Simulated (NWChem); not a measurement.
|  | SMILES | formula | geometry optimised at |
|---|---|---|---|
| A | OC[SiH2]F | CH5FOSi | PBE0/def2-SVP |
| B | O[SiH2]CF | CH5FOSi | PBE0/def2-SVP |
| C | CO[SiH2]F | CH5FOSi | PBE0/def2-SVP |
| D | N[Si@@H](O)CF | CH6FNOSi | B3LYP/6-31G* (spherical d) |

### Question
Rank by dipole moment, lowest first, as NWChem gives it at TPSSh/def2-TZVP. Flexible species stand in one conformer each, which need not be the lowest.

### Answer
B (0.49 D), D (0.91 D), C (1.57 D), A (2.36 D)
